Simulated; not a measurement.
The gradient vanishes at this geometry of [GeH3]+ (point group D3h).

```xyz
4

Ge     0.0000     0.0000     0.0000
H     -0.8798    -1.2383     0.0079
H     -0.6323     1.3811    -0.0099
H      1.5122    -0.1429     0.0020
```
Charge +1, spin multiplicity 1.

### Question
Is this stationary point a minimum or a saddle point for frozen-core CCSD(T)/def2-TZVP, restricted? Give the evidence from the Hessian.

### Answer
Minimum. Modes (cm⁻¹): 797, 861, 861, 2228, 2286, 2286.
